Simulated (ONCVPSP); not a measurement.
## Pseudopotential generation for Pa: ONCV, PBE, fully relativistic.

Pa, optimised norm-conserving Vanderbilt (ONCV), made with ONCVPSP 4.0.1 (PBE, fully relativistic). Core [Rn], reference 5f2 6d1 7s1.5 7p0.5. Waves: 7s: rc 3.60 bohr, ncon 4, nbas 8, qcut 1.9 1/bohr, 2 projectors, debl 2 Ha; 7p: rc 3.90 bohr, ncon 4, nbas 8, qcut 2.4 1/bohr, 1 projector; 6d: rc 4.00 bohr, ncon 4, nbas 9, qcut 3.5 1/bohr, 2 projectors, debl 2.4 Ha; 5f: rc 2.00 bohr, ncon 4, nbas 9, qcut 9.6 1/bohr, 2 projectors, debl 2.4 Ha. Local part: polynomial inside 1.75 bohr (lpopt 5, dvloc0 3 Ha). Core correction: Teter function fitted to the true core (icmod 2), fcfact 0.5.

Open shells are filled in proportion to 2j + 1.

Question: Does the generator finish with these settings?

Answer: Yes, a potential is produced and its reference levels are reproduced.

Question: Estimate the cutoffs (Ha) at which the residual kinetic energy of the hardest occupied pseudo-wave falls to 1 and 0.1 mHa per electron.

Answer: 32 Ha and 37 Ha.

Question: Does the potential have ghost states?

Answer: Ghosts flagged at negative energy: s at -16.6 eV, p3/2 at -26.1 eV, p1/2 at -24.2 eV; GHOST(+) flagged for d5/2 at 175.0 eV. A true bound ghost makes a file unfit for plane-wave use.

Question: Which valence shell sets the plane-wave cutoff?

Answer: 5f: 32 Ha for 1 mHa per electron, against 4 Ha for 6d.

Its largest configuration-test error is -24 meV (5f2 6d2 7s0 7p0). 3 of 4 tests not solved or not reliable.

Cost: the ONCVPSP run behind this needed 32 s on one thread (processor not recorded).
